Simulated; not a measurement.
Reactions of BFH$_{4}$SeSi, SMILES `B[SiH](F)[SeH]`.

Computed with an electronic-structure code on PBE0-D4/def2-TZVP structures; ΔE is electronic, products minus reactants. CCSD(T)/CBS is the MP2 limit (def2-TZVPP, def2-QZVPP) plus CCSD(T) − MP2 in def2-TZVPP, frozen cores. Functionals use def2-TZVPP. def2 core potentials past Kr. For Ga, I, Se, Sn outer-core shells are correlated without core-valence functions, which leaves a few kJ/mol of doubt a bond. Scalar relativity is left out up to krypton. Each species was taken in one conformer, which may not be the lowest. Close contacts that the SMILES don't draw, and that count in the energies: Se···B 2.25 Å in `B[SiH](F)[SeH]`; I···B 2.50 Å in `BCI`; I···B 2.62 Å in `B[SiH](F)I`.

```tsv
reaction	PBE-D4 (kJ/mol)
`B[SiH](F)[SeH]` + `COCI` → `CO[SiH](F)[SeH]` + `BCI`	-167
`B[SiH](F)[SeH]` + `N[SiH2]F` → `BN[SiH2]F` + `F[SiH2][SeH]`	-107
`B[SiH](F)[SeH]` + `CO[Si](C)(O)F` → `CO[Si](C)(F)[SeH]` + `B[SiH](O)F`	62
`B[SiH](F)[SeH]` + `NCS` → `BSCN` + `F[SiH2][SeH]`	-90
`B[SiH](F)[SeH]` + `[SnH3][I]` → `B[SiH](F)I` + `[SeH][SnH3]`	25
`B[SiH](F)[SeH]` + `[OH][SnH2][F]` → `F[SiH](F)[SeH]` + `[BH2][SnH2][OH]`	-33
`B[SiH](F)[SeH]` + `[NH2][GaH2]` → `[GaH2][SeH]` + `B[SiH](N)F`	-17
`B[SiH](F)[SeH]` + `CC(C)N` → `BNC(C)C` + `F[SiH2][SeH]`	-135
`B[SiH](F)[SeH]` + `[SeH][SiH]([SeH])[SeH]` → `[SeH][Si]([SeH])([SeH])[SeH]` + `B[SiH2]F`	44
```

Give the CCSD(T)/CBS values in the same order. (Best estimate.)

The program gave: -218, -140, 34, -116, 18, -76, -46, -164, 18 kJ/mol.

Largest T1 diagnostic: 0.014, for `[NH2][GaH2]`.

Wall times of runs on species here (5 to 15 atoms): PBE-D4/def2-TZVPP single point (26 runs), 0.4 to 8.6 s each on 2 to 4 threads, plus one NVIDIA H100 GPU for 3 of the runs; PBE0-D4/def2-TZVP vibrational analysis (22 runs), 11 s to 2.9 min each on 2 to 4 threads, plus one NVIDIA H100 GPU for one of the runs. They ran on various AMD EPYC, Arm Neoverse and Intel Xeon processors (where recorded). Some hosts and some GPUs were shared with other jobs. The program was a development build.
